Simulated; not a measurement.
Program: an electronic-structure code. Geometries: PBE0-D4/def2-TZVP. ΔE: electronic, gas phase. CBS: MP2 limit from def2 TZ/QZ plus the TZ coupled-cluster correction, frozen cores. This one scheme is used for every species. Functionals use def2-TZVPP. Each species was taken in one conformer, which may not be the lowest.

`BCCCl` + `BBC` → `BBCCCl` + `BC`  (formal exchange of groups at a C–C bond)

`BCCCl`:

Z-matrix (Å, degrees):
```
C
C 1 1.511
B 1 1.555 2 116.8
H 1 1.107 2 108.6 3 -116.2
H 1 1.095 2 110.8 3 130.0
Cl 2 1.790 1 110.4 3 -65.6
H 2 1.089 1 113.1 3 175.7
H 2 1.090 1 111.6 3 52.3
H 3 1.197 1 119.9 2 167.0
H 3 1.197 1 120.9 2 -17.2
```

`BBC`:

```xyz
9

B    -0.388   -0.877   -1.300
B    -0.450    0.254   -0.116
C     0.554    0.468    1.064
H     0.191   -0.693   -2.336
H    -0.955   -1.932   -1.203
H    -1.370    1.036   -0.181
H     1.308   -0.308    1.205
H     1.079    1.412    0.858
H     0.030    0.639    2.010
```

`BBCCCl`:

Cartesian coordinates in Å:
```
B -1.711 1.074 0.236
B -1.077 -0.435 0.189
C 0.401 -0.900 -0.031
C 1.416 0.198 -0.236
Cl 3.071 -0.441 -0.474
H -1.826 1.687 1.261
H -2.148 1.613 -0.744
H -1.879 -1.325 0.350
H 0.411 -1.597 -0.880
H 0.683 -1.528 0.826
H 1.191 0.792 -1.122
H 1.469 0.863 0.626
```

`BC`:

Z-matrix (Å, degrees):
```
C
B 1 1.548
H 1 1.091 2 115.2
H 1 1.105 2 103.3 3 -114.8
H 1 1.091 2 115.2 3 130.4
H 2 1.199 1 120.9 3 -157.0
H 2 1.199 1 120.9 3 26.7
```

| species | B2PLYP energy (Eh) |
| --- | --- |
| `BCCCl` | -564.66436 |
| `BBC` | -91.29274 |
| `BBCCCl` | -590.06691 |
| `BC` | -65.89084 |

Work out ΔE.

ΔE = (-590.06691) + (-65.89084) − (-564.66436) − (-91.29274) = -0.00065 Eh = -1.7 kJ/mol. CCSD(T)/CBS gives -1.6 kJ/mol.

Largest T1 diagnostic among the species: 0.011.

Wall times of runs on species here (7 to 12 atoms): PBE0-D4/def2-TZVPP single point (4 runs), 1.3 to 2.8 s each on 2 to 4 threads; PBE0-D4/def2-TZVP relaxation (4 runs), 12 to 47 s each on 2 to 4 threads; CCSD(T)/def2-TZVPP single point (4 runs), 7 s to 2.3 min each on 2 to 4 threads; PBE0-D4/def2-TZVP vibrational analysis (3 runs), 38 s to 2 min each on 2 threads. They ran on Arm Neoverse V1 or Arm Neoverse V2 (where recorded). Some hosts were shared with other jobs. The program was a development build.
